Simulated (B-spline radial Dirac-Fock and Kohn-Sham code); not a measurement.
Model: Dirac-Fock ΔSCF + Breit + QED. Program: a B-spline atomic structure program. Free atoms and ions in their tabulated ground configurations, energies from the vacuum level.

**Question.** Order these levels by binding energy, lowest first.
A. Ga³⁺ 3p1/2
B. Er⁵⁺ 4d5/2
C. Ac²⁺ 4f5/2
D. Gd⁺ 4d3/2
E. Pa⁴⁺ 5d3/2
F. S⁷⁺ 2p

**Answer.** E (145.2 eV), A (154.0 eV), D (170.6 eV), B (254.1 eV), F (330.7 eV), C (339.2 eV).

Values without a named source are computed, but for edge energies of neutral atoms, which are taken from tables.
